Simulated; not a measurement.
## A barrier at the coupled-cluster level

Start structure (C₂H₁₁NSi, singlet), relaxed at PBE0-D4/def2-TZVP:

```
15
angstrom
Si -0.8791 -0.9410 1.0654
H 0.4876 -0.6945 1.5963
H -0.7901 -1.5802 -0.2733
H -1.5176 -1.9388 1.9766
C -1.9295 0.6063 1.0508
H 1.3667 1.5610 -0.4395
N 0.9168 0.8032 -0.9374
C 1.8846 -0.2220 -1.2929
H -2.9400 0.3804 0.7023
H -1.4892 1.3525 0.3890
H -2.0073 1.0286 2.0554
H 0.5005 1.2037 -1.7686
H 1.3758 -1.0293 -1.8238
H 2.7182 0.1247 -1.9189
H 2.3027 -0.6543 -0.3812
```

The step: CH₆Si ([CH3][SiH3]) + CH₅N ([CH3][NH2]) → C₂H₉NSi (CN[SiH2]C) + H₂; bonds formed: Si1–N7, H2–H6; bonds broken: Si1–H2, H6–N7. Basis: def2-TZVPP and def2-QZVPP; cores frozen in the correlated methods. Extrapolation: Hartree–Fock as exp(−7.88 √X), correlation as X^−2.97. Energies below are by CCSD(T) at an estimated basis limit (MP2 extrapolated from triple and quadruple zeta, plus CCSD(T) − MP2 in triple zeta).

Problem. What are the electronic barrier and the energy of the step, from the start structure to the end structure? (Judge from chemistry; the value comes from the calculation.)

Solution. Computed: Barrier 42.48 kcal/mol; step energy -5.05 kcal/mol (downhill); reverse barrier, their difference, 47.53 kcal/mol. Barrier and step energy count from the start structure, the reverse barrier from the end structure.

The saddle point: One imaginary mode of 1282i cm⁻¹.
```tsv
pair	start (Å)	saddle (Å)	end (Å)
Si1–N7	3.21	1.87	1.72
H2–H6	3.16	1.17	0.75
Si1–H2	1.49	1.93	4.18
H6–N7	1.01	1.19	2.62
```

Zero-point energy (harmonic, PBE0-D4): ZPE is 79.40 kcal/mol at the start and 76.82 kcal/mol at the saddle, so the barrier goes from 42.48 to 39.90 kcal/mol.

No T1 diagnostic of these runs exceeds 0.011.

Labels in which every atom is bracketed show which atoms are joined, not bond orders.

For scale, one of the runs: CCSD(T)/def2-TZVPP, 289 basis functions, launched by `dft run in.yaml --threads 8 --pin off --events-out ev --progress --plain --max-ram 19148MiB`. The run took 2.3 min on 8 CPU threads of an Intel Xeon (shared host), with 9 GiB of host memory at its peak.
